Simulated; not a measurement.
Reactions of C6H13Cl (`CCCCC(C)Cl`).

Gas-phase electronic energies from the program, PBE0-D4/def2-TZVP geometries. CCSD(T)/CBS is the MP2 limit (def2-TZVPP, def2-QZVPP) plus CCSD(T) − MP2 in def2-TZVPP, frozen cores. This one scheme is used for every species. Functionals use def2-TZVPP. Triplets are unrestricted, without spin–orbit coupling. For Br, Ge outer-core shells are correlated without core-valence functions, which leaves a few kJ/mol of doubt a bond. Scalar relativity is left out up to krypton. Each species was taken in one conformer, which may not be the lowest.

```csv
reaction,CCSD(T)/CBS(def2) (kJ/mol)
`CCCCC(C)Cl` + H₂O → `CCCCC(C)O` + HCl,?
`CCCCC(C)Cl` + H₂ → `CC(C)Cl` + `CCC`,?
`CCCCC(C)Cl` + HBr → `CCCCBr` + `CCCl`,18
`CCCCC(C)Cl` + H₂ → `CCCCCCl` + CH₄,?
`CCCCC(C)Cl` + HCl → `CC(Cl)CCCl` + `CC`,19
`CCCCC(C)Cl` + GeH₄ → `CC[CH2][GeH3]` + `CC(C)Cl`,-24
`CCCCC(C)Cl` → `CCCCCCl` + `[CH2]` (triplet),446
`CCCCC(C)Cl` + H₂ → `CCC(C)Cl` + `CC`,-60
`CCCCC(C)Cl` + H₂ → `CCCCCC` + HCl,-59
```

(1) Fill in the missing values. (Best estimate.)

Largest T1 diagnostic: 0.012, for GeH₄.

Answers

(1) Computed: `CCCCC(C)Cl` + H₂O → `CCCCC(C)O` + HCl: +29.7 kJ/mol; `CCCCC(C)Cl` + H₂ → `CC(C)Cl` + `CCC`: -58.8 kJ/mol; `CCCCC(C)Cl` + H₂ → `CCCCCCl` + CH₄: -56.8 kJ/mol.

Wall times of runs on species here: PBE0-D4/def2-TZVP vibrational analysis (15 runs), 0.15 s to 3.4 min each. They ran on 2 to 4 threads of various AMD EPYC, Arm Neoverse and Intel Xeon processors (where recorded), plus one NVIDIA H100 GPU for 2 of the runs. Some shared hosts and GPUs; development build.
